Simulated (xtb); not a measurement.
xtb input (GFN1-xTB):

```bash
xtb mol.xyz --gfn 1 --opt tight --chrg 0 --uhf 1
```
mol.xyz:
```
3

In     0.77967046     0.38191911     0.25390237
I     -0.74758679     1.64310339    -1.66557149
I      0.02675938    -1.99619842     1.43083156
```

End of the output:

```
         :::::::::::::::::::::::::::::::::::::::::::::::::::::
         ::                     SUMMARY                     ::
         :::::::::::::::::::::::::::::::::::::::::::::::::::::
         :: total energy              -9.518096313084 Eh    ::
         :: gradient norm              0.000132999823 Eh/a0 ::
         :: HOMO-LUMO gap              5.960734830715 eV    ::
         ::.................................................::
         :: SCC energy                -9.523452329361 Eh    ::
         :: -> electrostatic           0.002654633962 Eh    ::
         :: repulsion energy           0.006657160796 Eh    ::
         :: dispersion energy         -0.001301144519 Eh    ::
         :: halogen bond corr.         0.000000000000 Eh    ::
         :: add. restraining           0.000000000000 Eh    ::
         :: total charge               0.000000000026 e     ::
         :::::::::::::::::::::::::::::::::::::::::::::::::::::

           -------------------------------------------------
          |                Property Printout                |
           -------------------------------------------------

    * Orbital Energies and Occupations

         #    Occupation            Energy/Eh            Energy/eV
      -------------------------------------------------------------
         1        2.0000           -0.8550449             -23.2670
         2        2.0000           -0.8542916             -23.2465
         3        2.0000           -0.6353770             -17.2895
         4        2.0000           -0.4260220             -11.5926
         5        2.0000           -0.4118251             -11.2063
         6        2.0000           -0.4072020             -11.0805
         7        2.0000           -0.4045276             -11.0078
         8        2.0000           -0.3975090             -10.8168
         9        1.0000           -0.3651073              -9.9351 (HOMO)
        10                         -0.1460543              -3.9743 (LUMO)
        11                         -0.1251264              -3.4049
        12                         -0.1081283              -2.9423
        13                         -0.0868326              -2.3628
        14                         -0.0852234              -2.3190
        15                         -0.0791590              -2.1540
        16                         -0.0547572              -1.4900
        17                         -0.0465384              -1.2664
        18                         -0.0446290              -1.2144
        19                         -0.0418013              -1.1375
        20                         -0.0372206              -1.0128
       ...                                ...                  ...
        27                          0.3393206               9.2334
      -------------------------------------------------------------
                  HL-Gap            0.2190530 Eh            5.9607 eV
             Fermi-level           -0.3184443 Eh           -8.6653 eV

  Mulliken/CM5 charges         n(s)   n(p)   n(d)
     1In    0.17266  0.15229   1.865  0.617  0.345
     2I    -0.08630 -0.07611   1.998  5.071  0.016
     3I    -0.08635 -0.07618   1.999  5.071  0.016

Wiberg/Mayer (AO) data.
largest (>0.10) Wiberg bond orders for each atom

 ---------------------------------------------------------------------------
     #   Z sym  total        # sym  WBO       # sym  WBO       # sym  WBO
 ---------------------------------------------------------------------------
     1  49 In   1.878 --     2 I    0.939     3 I    0.939
     2  53 I    1.235 --     1 In   0.939     3 I    0.296
     3  53 I    1.235 --     1 In   0.939     2 I    0.296
 ---------------------------------------------------------------------------

Topologies differ in total number of bonds
Writing topology from bond orders to xtbtopo.mol

 dipole moment from electron density (au)
     X       Y       Z
   1.3959   0.6841   0.4544  total (Debye):    4.117
Note: The following floating-point exceptions are signalling: IEEE_DENORMAL
normal termination of xtb

           -------------------------------------------------
          |                Geometry Summary                 |
           -------------------------------------------------

      molecular mass/u    :      368.6270304
   center of mass at/Å    :       -0.0107395      -0.0052654      -0.0034940
  moments of inertia/u·Å² :        0.2052077E+03   0.1492773E+04   0.1697981E+04
rotational constants/cm⁻¹ :        0.8214912E-01   0.1129283E-01   0.9928046E-02

optimized geometry written to: xtbopt.xyz

           -------------------------------------------------
          | TOTAL ENERGY               -9.518096313084 Eh   |
          | GRADIENT NORM               0.000132999823 Eh/α |
          | HOMO-LUMO GAP               5.960734830715 eV   |
           -------------------------------------------------

------------------------------------------------------------------------
------------------------------------------------------------------------
 total:
 SCF:
 ANC optimizer:
```
